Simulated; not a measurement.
Polarisabilities and homonuclear dispersion coefficients (atomic units). All-electron calculation, scalar-relativistic Kohn-Sham, PBE, spin-polarised, spherical densities, finite nucleus; Fermi nuclear charge, rms radius of each element as measured or else 0.836 A^(1/3) + 0.57 fm. Program: a radial shooting solver on a logarithmic mesh with Libxc functionals. Response by self-consistent Sternheimer equations with the Hartree and adiabatic LDA kernel, the relativistic mass of each level held fixed and spin-orbit coupling left out. For heavy and open-shell atoms this level of theory can miss by tens of per cent. "Uncoupled" leaves out the induced potential. Quadrupole and octupole values are given only where no p, d or f shell is open.

Hg: configuration [Hg]; alpha1 (bohr^3) 35.15; alpha1, uncoupled 70.17; alpha2 (bohr^5) 268.3; alpha3 (bohr^7) 4460; C6 341.5; C8 13560; recommended alpha1 33.91 +/- 0.34
Tl+: configuration [Hg]; alpha1 (bohr^3) 19.80; alpha1, uncoupled 39.28; alpha2 (bohr^5) 94.28; alpha3 (bohr^7) 1009; C6 159.3; C8 4127
Pb2+: configuration [Hg]; alpha1 (bohr^3) 13.18; alpha1, uncoupled 25.59; alpha2 (bohr^5) 45.97; alpha3 (bohr^7) 369.9; C6 91.34; C8 1781
Bi3+: configuration [Hg]; alpha1 (bohr^3) 9.518; alpha1, uncoupled 18.09; alpha2 (bohr^5) 26.27; alpha3 (bohr^7) 170.6; C6 58.23; C8 915.0
Po4+: configuration [Hg]; alpha1 (bohr^3) 7.231; alpha1, uncoupled 13.47; alpha2 (bohr^5) 16.51; alpha3 (bohr^7) 90.22
At5+: configuration [Hg]; alpha1 (bohr^3) 5.685; alpha1, uncoupled 10.41; alpha2 (bohr^5) 11.06; alpha3 (bohr^7) 52.31; C6 28.31; C8 321.2
Rn6+: configuration [Hg]; alpha1 (bohr^3) 4.585; alpha1, uncoupled 8.268; alpha2 (bohr^5) 7.764; alpha3 (bohr^7) 32.43; C6 20.91; C8 208.1
Fr7+: configuration [Hg]; alpha1 (bohr^3) 3.770; alpha1, uncoupled 6.705; alpha2 (bohr^5) 5.642; alpha3 (bohr^7) 21.15; C6 15.86; C8 140.4
Ra8+: configuration [Hg]; alpha1 (bohr^3) 3.148; alpha1, uncoupled 5.530; alpha2 (bohr^5) 4.214; alpha3 (bohr^7) 14.36; C6 12.29; C8 97.86

Recommended values: Schwerdtfeger and Nagle, table of static dipole polarisabilities (2023 update), measured or computed.

Cost: 9 timed runs behind this took 1.8 to 2.1 s of wall time each (median 1.9 s), on one thread (processor not recorded).
